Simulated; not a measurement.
One change: `[SiH3]C[CH2][GaH2]` becomes `C=CCC[SiH3]`.

PBE0-D4/def2-TZVP geometries, multiplicity 1. Each molecule was computed in one conformer, which needn't be the lowest.

Scalar relativity is left out up to krypton.

| property | `[SiH3]C[CH2][GaH2]` |
| --- | --- |
| size of the dipole moment (ωB97M-V/def2-TZVPP) / D | 1.70 |
| HOMO energy (ωB97M-V/def2-TZVPP) / eV | -9.60 |
| HOMO–LUMO gap (PBE/def2-TZVPP) / eV | 4.42 |
| size of the dipole moment (PBE/def2-TZVPP) / D | 1.75 |
| LUMO energy (B3LYP/def2-TZVPP) / eV | -1.20 |
| HOMO–LUMO gap (B3LYP/def2-TZVPP) / eV | 6.01 |

(1) What does the change do to each property? (An estimate is asked.)

Answers

(1) The calculation gave: 
| property | `C=CCC[SiH3]` | shift |
| --- | --- | --- |
| size of the dipole moment (ωB97M-V/def2-TZVPP) / D | 0.96 | -0.74 |
| HOMO energy (ωB97M-V/def2-TZVPP) / eV | -9.75 | -0.15 |
| HOMO–LUMO gap (PBE/def2-TZVPP) / eV | 5.51 | 1.09 |
| size of the dipole moment (PBE/def2-TZVPP) / D | 1.02 | -0.73 |
| LUMO energy (B3LYP/def2-TZVPP) / eV | -0.11 | 1.09 |
| HOMO–LUMO gap (B3LYP/def2-TZVPP) / eV | 7.17 | 1.16 |

With PBE0 the HOMO falls by 0.09 eV and the LUMO rises by 1.13 eV, so the gap widens by about 1.22 eV. PBE moves the HOMO by -0.14 eV and ωB97M-V by -0.15 eV. Dipoles are sizes alone; their direction can turn.

B3LYP here is the variant with VWN-RPA as its local correlation; programs differ in this.

Positive LUMOs are unbound, so they and the gaps depend on the basis.

Wall times of runs on species here (13 to 15 atoms): PBE0-D4/def2-TZVPP single point (2 runs), 3.6 to 4.8 s each; B97M-V/def2-TZVPP single point, 14 s; wB97M-V/def2-TZVPP single point (2 runs), 14 to 17 s each; PBE0-D4/def2-TZVP relaxation (2 runs), 37 to 65 s each; PBE0-D4/def2-TZVP vibrational analysis, 3.8 min. They ran on 4 threads of Arm Neoverse V1 or Arm Neoverse V2. The hosts were shared with other jobs. The program was a development build.
